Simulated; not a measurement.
The numbers below are computed, except where a source is named.
Isoelectronic series with 74 electrons, each ion in its NIST ground configuration. Level of theory: Dirac Kohn-Sham, PBE, spin-unpolarised, spherical densities, point nucleus; open shells fill j = l - 1/2 first (a radial shooting solver on a logarithmic mesh with Libxc functionals). Total energies (hartree) and mean radii <r> (bohr) (* marks an orbital that is empty in some or all of the ions):

ion,configuration,E (hartree),5f7/2*,5f5/2*,6s1/2*,5d5/2,5d3/2
Pu20+,[Xe] 4f14 5d6,-29557.3102,0.8755,0.8676,1.119,0.7705,0.7522
Am21+,[Xe] 4f14 5d6,-30369.2392,0.8462,0.8384,1.088,0.7512,0.7332
Cm22+,[Xe] 4f14 5d6,-31196.4163,0.8191,0.8114,1.059,0.7329,0.7151
Bk23+,[Xe] 4f14 5d6,-32039.1515,0.7940,0.7864,1.031,0.7156,0.6980
Cf24+,[Xe] 4f14 5d6,-32897.7742,0.7706,0.7631,1.004,0.6992,0.6818
Es25+,[Xe] 4f14 5d6,-33772.6341,0.7487,0.7414,0.9792,0.6836,0.6664
Fm26+,[Xe] 4f14 5d6,-34664.1035,0.7283,0.7210,0.9552,0.6687,0.6516
Md27+,[Xe] 4f14 5d6,-35572.5791,0.7091,0.7018,0.9323,0.6545,0.6376
No28+,[Xe] 4f14 5d6,-36498.4844,0.6910,0.6838,0.9104,0.6410,0.6242
Lr29+,[Xe] 4f14 5d6,-37442.2723,0.6739,0.6668,0.8895,0.6281,0.6114
Rf30+,[Xe] 4f14 5d6,-38404.4279,0.6578,0.6507,0.8694,0.6157,0.5991
Db31+,[Xe] 4f14 5d6,-39385.4722,0.6425,0.6355,0.8501,0.6038,0.5873
Bh33+,[Xe] 4f14 5d6,-41406.5121,0.6141,0.6072,0.8136,0.5815,0.5651
Hs34+,[Xe] 4f14 5d6,-42447.7651,0.6010,0.5941,0.7964,0.5709,0.5546
Mt35+,[Xe] 4f14 5d6,-43510.4324,0.5885,0.5816,0.7797,0.5608,0.5445

Estimate the row of Sg32+ ([Xe] 4f14 5d6).

Answer. E (hartree) -40385.9655; 5f7/2* 0.6279; 5f5/2* 0.6210; 6s1/2* 0.8315; 5d5/2 0.5924; 5d3/2 0.5760.

Run times: 16 timed runs behind this needed 0.23 to 0.25 s of wall time each (median 0.24 s), on one thread (processor not recorded).
